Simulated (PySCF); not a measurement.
PySCF input (CCSD(T)/cc-pVDZ):

```python
from pyscf import gto, scf, mp, cc as ccmod

mol = gto.M(
    atom='''
    Si   -1.07247936    0.08671498    0.21192337
    P     1.12328073   -0.06802843   -0.33237524
    H    -1.81711390   -0.89255904   -0.61340246
    H    -1.53175281    1.45323290   -0.12913028
    H    -1.35648375   -0.17410058    1.64265359
    H     1.31288995   -1.29737137    0.35134168
    H     1.55796051    0.71721488    0.76723878
    ''',
    basis='cc-pvdz',
    charge=0,
    spin=0,
    verbose=4,
)

mf = scf.RHF(mol)
mf.conv_tol = 1e-10
mf.max_cycle = 100
mf.kernel()
mp2 = mp.MP2(mf, frozen=10).run()
cc = ccmod.CCSD(mf, frozen=10)
cc.max_cycle = 100
cc.kernel()
et = cc.ccsd_t()
print(f'E(CCSD(T)) = {cc.e_tot + et:.9f}')
```

End of the output:

```
Extra cycle  E= -632.572884672495  delta_E= -1.02e-12  |g|= 7.05e-07  |ddm|= 3.82e-06
converged SCF energy = -632.572884672495

******** <class 'pyscf.mp.mp2.RMP2'> ********
nocc = 7, nmo = 51
frozen orbitals 10
E(RMP2) = -632.806003622976  E_corr = -0.23311895048148
E(SCS-RMP2) = -632.818383278851  E_corr = -0.245498606356195
E_corr(same-spin) = -0.0395124625633628
E_corr(oppo-spin) = -0.193606487918117

******** <class 'pyscf.cc.ccsd.CCSD'> ********
CC2 = 0
CCSD nocc = 7, nmo = 51
frozen orbitals 10
max_cycle = 100
direct = 0
conv_tol = 1e-07
conv_tol_normt = 1e-05
diis_space = 6
diis_start_cycle = 0
diis_start_energy_diff = 1e+09
Init t2, MP2 energy = -632.806003617851  E_corr(MP2) -0.23311894535649
Init E_corr(CCSD) = -0.233118945356814
cycle = 1  E_corr(CCSD) = -0.267987848083252  dE = -0.0348689027  norm(t1,t2) = 0.051711
cycle = 2  E_corr(CCSD) = -0.276720884676667  dE = -0.00873303659  norm(t1,t2) = 0.017626
cycle = 3  E_corr(CCSD) = -0.280670803607245  dE = -0.00394991893  norm(t1,t2) = 0.00739895
cycle = 4  E_corr(CCSD) = -0.280710782330065  dE = -3.99787228e-05  norm(t1,t2) = 0.00146163
cycle = 5  E_corr(CCSD) = -0.280615545079675  dE = 9.52372504e-05  norm(t1,t2) = 0.00056487
cycle = 6  E_corr(CCSD) = -0.280620672242264  dE = -5.12716259e-06  norm(t1,t2) = 0.000158055
cycle = 7  E_corr(CCSD) = -0.28062299722694  dE = -2.32498468e-06  norm(t1,t2) = 4.45494e-05
cycle = 8  E_corr(CCSD) = -0.280622832415608  dE = 1.64811332e-07  norm(t1,t2) = 1.65388e-05
cycle = 9  E_corr(CCSD) = -0.28062274180315  dE = 9.06124579e-08  norm(t1,t2) = 5.65495e-06
CCSD converged
E(CCSD) = -632.8535074142978  E_corr = -0.2806227418031501
CCSD(T) correction = -0.00723789455198852
E(CCSD(T)) = -632.860745309
```
